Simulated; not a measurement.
Values are calculated unless marked as measured or tabulated.
Exchange energies: the exact (Fock) value of the Kohn-Sham orbitals and density-functional approximations, in hartree. Species: Ge3+ [Ar] 3d10 4s1; Th4+ [Rn]; Yb58+ [Ne] 3s2. Level of theory: non-relativistic Kohn-Sham, LDA (Slater exchange, Perdew-Wang correlation), spin-polarised, spherical densities, point nucleus (a radial shooting solver on a logarithmic mesh with Libxc functionals). Every spin shell is full or empty, so the densities are truly spherical. Functionals are evaluated on that one density, not self-consistently.

functional      Ge3+      Th4+     Yb58+
exact       -76.5416  -414.638  -123.985
LDA          -72.184   -399.48   -114.61
B88          -76.712   -414.72   -123.95
PBE          -76.335   -413.07   -123.25
PBEsol       -74.637   -407.35   -119.82
revPBE       -76.503   -413.39   -123.75
RPBE         -76.563   -413.51   -123.90
PW91         -76.668   -414.64   -123.77
PW86         -76.735   -412.69   -124.36
OPTX         -77.265   -422.85   -124.27
SOGGA        -74.621   -407.32   -119.77
MS2          -76.332   -411.70   -123.81
MVS          -76.628   -414.71   -123.36

Time and hardware: 3 timed runs behind this took 0.14 to 0.41 s of wall time each, on one thread (processor not recorded).
